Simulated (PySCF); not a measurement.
## Assigning NMR signals

Structure with atom numbers: `[CH3:1][C:2](=[O:3])[SiH2:4][C:5]([CH3:6])([CH3:7])[CH3:8]`. Hydrogens are named by the atom that carries them.

Theory: PBE0-D3(BJ)/def2-SVP structure, shielding tensors at B3LYP/pcSseg-1 (GIAO), in PySCF 2.14.0 with density-fitted response routines (non-relativistic Hamiltonian, fast rotation and ring inversion assumed for equivalent nuclei, no solvent model, one computed conformer).

References, each an isolated molecule treated in the same way: 13C (179.24 ppm) and 1H (31.38 ppm) vs TMS.

Task: Assign these signals to the numbered atoms. 13C{1H} NMR (computed): δ 244.6 (C), 40.1 (CH3), 28.0 (CH3), 19.5 (C).

Result: 
```tsv
δ (ppm)	atoms	environment	reason
244.6	C2	carbonyl carbon	–
40.1	C1	methyl carbon α to a carbonyl	the adjacent C=O deshields it moderately
28.0	C6/C7/C8	methyl carbon	saturated and bonded to C and H only
19.5	C5	fully substituted sp3 carbon bonded to Si	–
```

Task: Assign these signals to the numbered atoms. 1H NMR (500 MHz, computed): δ 4.01 (s, 2H), 2.35 (s, 3H), 1.07 (s, 9H).

Result: 
```tsv
δ (ppm)	atoms	environment	reason
4.01	H(Si4)	hydrogen on a silicon bonded to 2 C	–
2.35	H(C1)	hydrogen on a methyl carbon α to a carbonyl	α to C=O
1.07	H(C6)/H(C7)/H(C8)	hydrogen on a methyl carbon	–
```

Shifts are as computed. Against solution values, carbons near 30 ppm lie about +2 ppm off and those near 130 ppm about +6 ppm. Of 1309 compounds with measured shifts, 239 miss one by over three times the rms of a fit or turn the order of signals round; such compounds aren't used in these exercises. No couplings were computed; multiplicities are counted from neighbouring protons, with m where these are inequivalent, close in shift, in a saturated or five-membered ring or joined by F or P, and br s for small geminal =CH2 splittings.

Run time: the B3LYP/pcSseg-1 NMR shielding run behind this (22 atoms in its input) took 77 s of wall time on one thread of Arm Neoverse N1, with a peak memory of 1.1 GiB. The host was shared, so the time is rough.
